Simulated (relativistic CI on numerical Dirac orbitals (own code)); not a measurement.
## One change at a time: Bk LXXV

Base calculation: Dirac-Coulomb-Breit CI, KLI orbitals optimised for each configuration, model QED (radiative potential, 1s self-energy scaled to tabulated hydrogen-like ionisation energies), unscaled Slater integrals.

Configuration list (outside the closed core [Ne]): 3s2 3p6 3d5, 3s2 3p5 3d6, 3s2 3p4 3d7, 3s 3p6 3d6, 3p6 3d7, 3s 3p5 3d7, 3s2 3p6 3d4 4s, 3s2 3p6 3d4 4p, 3s2 3p4 3d6 4s, 3s2 3p5 3d5 4s, 3s2 3p6 3d4 4f, 3s2 3p6 3d3 4s2, 3s 3p6 3d5 4s. Levels of other configurations are missing.

The lowest level and the first level of each name with at least 55 % of one term (blank where a level has no safe partner in the second run):

| Level | Base (eV) | Shift (eV) |
| --- | --- | --- |
| 3s2 3p6 3d5 2D_5/2 | 0.000 | 0.000 |
| 3s2 3p6 3d5 2D_3/2 | 303.851 | +0.738 |
| 3s2 3p6 3d5 4G_9/2 | 502.682 | -1.903 |
| 3s2 3p6 3d5 2I_13/2 | 504.879 | -2.676 |
| 3s2 3p6 3d5 4D_1/2 | 512.754 | -0.957 |
| 3s2 3p6 3d5 2G_7/2 | 524.357 | -1.112 |
| 3s2 3p6 3d5 4F_5/2 | 529.200 | -0.504 |
| 3s2 3p6 3d5 2P_3/2 | 573.771 | +0.349 |
| 3s2 3p5 3d6 4H°_13/2 | 945.292 | -3.375 |
| 3s2 3p5 3d6 4I°_15/2 | 955.523 | -3.610 |

At this charge energies of transitions that change n are usually good to better than 1 %, and those within a shell (Δn = 0) to a few per cent.

One thing was changed in a second run, which moved the levels as shown. Which?
A. QED terms removed
B. only the first 3 configurations
C. configuration mixing switched off
D. Breit term removed

C. Configuration mixing switched off. Without mixing, levels that were pushed by configurations of the same parity and J return to their single-configuration places.

LS names give the leading component of a level, which can be under half, so a name can repeat, a term be missing and a line seem to break the LS rules.

Run times: two timed runs behind this took 2.3 s of wall time each, on one thread (processor not recorded).
